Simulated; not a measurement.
Ru(C5H4Me)(CO)2(vinyl) (C₁₀H₁₀O₂Ru). Total charge 0; singlet. Geometry PBE-D4/def2-SVP, basis def2-TZVP.

```xyz
23

Ru    0.2683    0.3865   -0.2946
C    -1.6092   -0.9107    0.0338
C    -3.0333   -0.4472   -0.0493
C    -0.8372   -1.4943   -1.0197
C     0.4477   -1.8895   -0.4834
C     0.4609   -1.5597    0.9051
C    -0.7886   -0.9360    1.2308
H    -3.2252    0.4043    0.6316
H    -3.7216   -1.2689    0.2415
H    -3.2971   -0.1336   -1.0772
H    -1.1727   -1.6339   -2.0548
H     1.2589   -2.3754   -1.0385
H     1.3020   -1.7151    1.5911
H    -1.0986   -0.5884    2.2239
C    -0.5194    2.0549   -0.1092
O    -1.0509    3.0846    0.0192
C     1.1256    0.9212   -1.8495
O     1.6487    1.2194   -2.8481
C     1.8521    1.0940    0.8470
C     3.1011    1.4428    0.4874
H     1.5971    1.1433    1.9257
H     3.4471    1.4529   -0.5595
H     3.8444    1.7488    1.2468
```

```
run  HOMO (eV)  LUMO (eV)
  A      -5.51      -1.72
  B      -5.34      -1.88
  C      -5.50      -1.60
  D      -6.41      -0.90
  E      -5.56      -2.14
```

In the def2 sets Ru takes a core potential; there is no spin–orbit coupling.

Question: The runs used B97M-V, LDA (SPW92), PBE, PBE0, r2SCAN. Estimate which is which.

Answer: A r2SCAN (0 % exact exchange); B PBE (0 % exact exchange); C B97M-V (0 % exact exchange); D PBE0 (25 % exact exchange); E LDA (SPW92) (0 % exact exchange). Exact exchange lowers occupied and raises empty levels; among semilocal functionals meta-GGAs tend to open the gap a little, and such runs are hard to tell apart. The gap grows from 3.42 eV (LDA (SPW92)) to 5.51 eV (PBE0).

Run times: 5 timed runs behind this (inputs of 23 atoms) took 8 to 71 s of wall time each (median 28 s), on 4 threads of Arm Neoverse V2. Of these: PBE-D4/def2-TZVP single point, 14 s; B97M-V/def2-TZVP single point, 71 s. Launch command: `dft run in.yaml --threads 4 --pin off --events-out ev --progress --plain --max-ram 6963MiB`. This isn't a like-for-like benchmark. The hosts were shared with other jobs. The program was a development build.
